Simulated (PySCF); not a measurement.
Work out the structure from these simulated measurements.

Formula: CH5F3GaN.

* UV, first state: lowest singlet excitation: 8.07 eV (154 nm, f = 0.089) [TDDFT PBE0/def2-SVPD]
* 13C NMR: chemical shifts (computed TMS as zero) by class: 29.4 (1 C) ppm [GIAO B3LYP/pcSseg-1 (pcSseg-2 on Ga)]
* Rotational structure: rotational constants A, B, C: 2.968, 1.845, 1.817 GHz [PBE0-D3(BJ)/def2-SVP]
* Polarisability: 46.2 au [PBE0/def2-SVPD]
* NMR, other nuclei: isotropic shieldings of nuclei other than C and H, by class: 221 (1 N), 386 (3 F), 1614 (1 Ga) ppm [GIAO B3LYP/pcSseg-1 (pcSseg-2 on Ga)]
* Triplet: lowest triplet excitation (Tamm–Dancoff): 7.68 eV [TDA PBE0/def2-SVPD]
* XPS: C1s 293.2, N1s 408.1, F1s 690.9 (×3) eV [ΔSCF SCAN, pcX-2 on the ionised atom, pcseg-1 elsewhere, spin-free X2C]
* Dipole: 6.65 D [PBE0/def2-SVPD]

Gas-phase values; electronic properties from PySCF, density fitting. Levels stand in brackets. Isolated species at its PBE0-D3(BJ)/def2-SVP geometry, gas phase. Relativistic effects, spin–orbit coupling among them, are left out (core-ionisation runs apart) although an element past zinc is present. NMR values are class means; diastereotopic atoms form classes of their own.

Question: What is the compound? Reason from the data.

Answer: The one carbon: carbon bonded to N and 3 H (29.4 ppm). The other shieldings belong to: 221 ppm, nitrogen bonded to C, Ga and 2 H; 386 ppm, fluorine bonded to Ga; 1614 ppm, gallium bonded to 3 F and N. The core levels belong to: C1s 293.2 eV, carbon bonded to N and 3 H; N1s 408.1 eV, nitrogen bonded to C, Ga and 2 H; F1s 690.9 eV, fluorine bonded to Ga. One atom of each topological class was ionised and stands for its class. No core level of Ga was computed. By its constants the optimised geometry is a nearly prolate symmetric top. Structure: Ga(NH2Me)F3 (`C[NH2]->[Ga]([F])([F])[F]`). The assignments are read from this structure; whether some other isomer fits the data as well wasn't checked.

Run times: 4 timed runs behind this (inputs of 11 atoms) needed 24 to 77 s of wall time each, on one thread of Arm Neoverse V1. Of these: B3LYP/pcSseg-1 Ga:pcSseg-2 NMR shielding, 24 s; TDDFT PBE0/def2-SVPD, 55 s; PBE0-D3(BJ)/def2-SVP geometry optimisation, 77 s. The times give a sense of scale, and aren't a controlled comparison. The hosts were shared with other jobs, which can slow a run.
